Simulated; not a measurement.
Reactions of ClGeH6NSi (`[NH2][GeH2][SiH2]Cl`).

Calculated with an electronic-structure code (gas phase, PBE0-D4/def2-TZVP geometries, no zero-point term in ΔE). CBS: MP2 limit from def2 TZ/QZ plus the TZ coupled-cluster correction, frozen cores. This one scheme is used for every species, atoms too. Open shells (•) are unrestricted, without spin–orbit coupling. Spin–orbit coupling would lower the free atoms: a little for Cl, Si; clearly for Ge. Bonds to Br, Ge, Zn are less sure, by a few kJ/mol each and by 10 to 20 or more in all where they break to atoms, as the def2 sets lack core-valence functions. Scalar relativity is left out up to krypton. One conformer a species, not always the lowest.

```json
{"reaction": "`[NH2][GeH2][SiH2]Cl` + `CO[SiH](C)N` → `C[SiH](N)[GeH2][NH2]` + `CO[SiH2]Cl`", "MP2/CBS(def2) (eV)": "0.01", "CCSD(T)/CBS(def2) (eV)": "0.03"}
{"reaction": "`[NH2][GeH2][SiH2]Cl` → `[NH2][GeH2][Cl]` + `[SiH2]`", "MP2/CBS(def2) (eV)": "2.76", "CCSD(T)/CBS(def2) (eV)": "2.57"}
{"reaction": "`[NH2][GeH2][SiH2]Cl` + `N[SiH](N)F` → `[NH2][GeH2][NH][SiH](N)F` + `[SiH3]Cl`", "MP2/CBS(def2) (eV)": "-0.29", "CCSD(T)/CBS(def2) (eV)": "-0.24"}
{"reaction": "`[NH2][GeH2][SiH2]Cl` + H–F → `[F][GeH2][SiH2]Cl` + NH₃", "MP2/CBS(def2) (eV)": "-0.48", "CCSD(T)/CBS(def2) (eV)": "-0.51"}
{"reaction": "`[NH2][GeH2][SiH2]Cl` → Cl• + Ge• + 6 H• + N• + Si•", "MP2/CBS(def2) (eV)": "30.83", "CCSD(T)/CBS(def2) (eV)": "30.80"}
{"reaction": "`[NH2][GeH2][SiH2]Cl` + `N[SiH2]N` → `N[SiH2][NH][GeH2][NH2]` + `[SiH3]Cl`", "MP2/CBS(def2) (eV)": "-0.24", "CCSD(T)/CBS(def2) (eV)": "-0.20"}
{"reaction": "`[NH2][GeH2][SiH2]Cl` + `N=C(O)Br` → `N=[C](O)[GeH2][NH2]` + `Cl[SiH2]Br`", "MP2/CBS(def2) (eV)": "-1.62", "CCSD(T)/CBS(def2) (eV)": "-1.56"}
{"reaction": "`[NH2][GeH2][SiH2]Cl` + `Cl[CH2][ZnH]` → `[NH2][GeH2][CH2]Cl` + `Cl[SiH2][ZnH]`", "MP2/CBS(def2) (eV)": "-0.14", "CCSD(T)/CBS(def2) (eV)": "-0.16"}
{"reaction": "`[NH2][GeH2][SiH2]Cl` + H–F → `[NH2][GeH2][SiH2]F` + HCl", "MP2/CBS(def2) (eV)": "-0.22", "CCSD(T)/CBS(def2) (eV)": "-0.27"}
{"reaction": "`[NH2][GeH2][SiH2]Cl` + `CO[SiH](O)F` → `CO[SiH](F)O[SiH2]Cl` + `[NH2][GeH3]`", "MP2/CBS(def2) (eV)": "-1.17", "CCSD(T)/CBS(def2) (eV)": "-1.13"}
```

Largest T1 diagnostic: 0.014, for `[SiH2]`.

Wall-clock times of runs on species here (2 to 15 atoms): PBE0-D4/def2-TZVP relaxation (25 runs), 0.65 s to 2.6 min each on 2 to 4 threads, plus one NVIDIA H100 GPU for 5 of the runs; PBE0-D4/def2-TZVP vibrational analysis (16 runs), 0.9 s to 2 min each on 2 to 4 threads. They ran on various AMD EPYC and Arm Neoverse processors (where recorded). Some hosts and some GPUs were shared, so the times are rough. The program was a development build.
